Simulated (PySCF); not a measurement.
Ionisation of 2,2,2-trifluoroethyl acetate

Parent: `CC(=O)OCC(F)(F)F` (C4H5F3O2). Non-hydrogen atoms are numbered in `[CH3:1][C:2](=[O:3])[O:4][CH2:5][C:6]([F:7])([F:8])[F:9]`.

These are calculated values, ωB97X-D3(BJ)/ma-def2-TZVP in PySCF (grid level 2) at geometries from PBE0-D3(BJ)/def2-SVP. The prefix ma- adds one diffuse s and one diffuse p function on all atoms but H. ωB97X-D3(BJ) is ωB97X-V with D3(BJ) in place of VV10. Thermal corrections: PBE0-D3(BJ)/def2-SVP frequencies, unscaled, ideal gas at 298.15 K and 1 bar, quasi-RRHO entropy.

Frontier levels of the parent: HOMO -11.11 eV, LUMO 1.00 eV.

Oxidation to the radical cation:
- Vertical ionisation energy (electronic): 11.00 eV
- Adiabatic ionisation energy (with zero-point energy): 10.51 eV
- Adiabatic, electronic part: 10.56 eV
- Vertical gap at the product's structure: 10.02 eV
- Inner reorganisation energy (four-point): 982 meV
- Relaxation of product / of parent: 438 / 544 meV
- ⟨S²⟩ of the product: 0.755
- Largest spin populations: O3 0.91, C1 0.09
- Largest changes of atomic charge: O3 0.45, O4 0.15
- Distances that move most (Å): C2–O4 1.357 → 1.272; C2–O3 1.198 → 1.252; O4–C5 1.405 → 1.454; C6–F8 1.334 → 1.313
- Potential in acetonitrile: 8.13 V absolute, 3.58 V against Fc+/Fc computed at 4.54 V (solvation -25 → -252 kJ/mol)

Solvents are IEF-PCM continua (electrostatics only, gas-phase structures); absolute potentials refer to an electron at rest in vacuum. Fc+/Fc in acetonitrile, 4.54 V, is ωB97X-D3(BJ)/ma-def2-TZVP on PBE0-D3(BJ)/def2-SVP structures with GFN2-xTB thermal terms. Benchmark calculations put it near 5.0 V in acetonitrile and DMSO, so it is about 0.5 V low, and the value against it can read up to that much too high.

Measured values (NIST Chemistry WebBook, evaluated or the median of agreeing entries): adiabatic ionisation energy 10.84 eV (computed 10.51, difference -0.33).

Differences come from unrounded values, so a last digit can differ from that of the printed terms.

A run of the PySCF calculation behind this (14 atoms in its input) took 42 min of wall time on one thread of Intel Xeon Platinum 8488C, with a peak memory of 1.7 GiB. The host was shared, so the time is rough.
